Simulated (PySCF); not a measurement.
**Spin states and ions at one geometry of [Th(S2)]2+**

PySCF 2.14.0, RKS PBE, Th Stuttgart RSC 1997 with ECP60, S def2-SVP; non-relativistic Hamiltonian with scalar-relativistic core potentials where named; density fitting; no spin-orbit coupling; singlets restricted, open shells unrestricted. The geometry is relaxed for charge +2, singlet, vacuum:

```xyz
3

Th    0.0000    0.0000   -0.3457
S     1.0862    0.0000    1.8751
S    -1.0862    0.0000    1.8751
```

Energies count from the relaxed state; an electron taken off or put on is at rest in vacuum. Charges and spins are Mulliken's.

```csv
state,energy (eV),spin squared,charge on Th1 (e),spin on Th1 (e),dipole about the centre of mass (D)
"charge +2, singlet, vacuum",0.00,0.00,1.50,0.00,4.12
"charge +2, triplet, vacuum",1.85,2.00,1.46,0.76,2.92
"charge +1, doublet, vacuum",-11.52,0.76,0.84,1.08,4.43
```

What does the state charge +3, doublet, vacuum give?

energy (eV) 19.20, spin squared 0.75, charge on Th1 (e) 1.95, spin on Th1 (e) 0.15, dipole about the centre of mass (D) 0.12.

With an electron taken off (doublet) the charges change, summed by element, by Th +0.45 e, S +0.55 e. The vertical ionisation energy is 19.20 eV, against −ε(HOMO) = 16.05 eV of the relaxed state. The level lies 3.2 eV too high, as is usual for semilocal functionals and global hybrids, which keep a self-interaction error.

With an electron put on (doublet) the charges change, summed by element, by Th -0.66 e, S -0.34 e. The vertical electron affinity is 11.52 eV, against −ε(LUMO) = 14.56 eV of the relaxed state.

Open shells may have lower solutions than those found.

Time and hardware: 5 timed runs behind this (inputs of 3 atoms) took 4.5 to 35 s of wall time each (median 11 s), on 2 threads of Arm Neoverse V2. The hosts were shared with other jobs.
